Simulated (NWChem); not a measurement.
|  | SMILES | formula | geometry optimised at |
|---|---|---|---|
| A | [O]=[Cr]([OH])([CH3])=[O] | CH4CrO3 | PBE0/def2-SVP |
| B | O[SiH2]N | SiNH5O | PBE0/def2-SVP |
| C | [F][Sr][Cl] | SrClF | PBE0/def2-SVP |
| D | [F][Al]([Cl])[I] | AlIClF | PBE0/def2-SVP |

### Question
Rank by dipole moment, lowest first, as NWChem gives it at PBE/def2-SVP; def2 core potentials past Kr. Flexible species stand in one conformer each, which need not be the lowest.

### Answer
B (0.56 D), D (0.83 D), A (2.11 D), C (5.20 D)
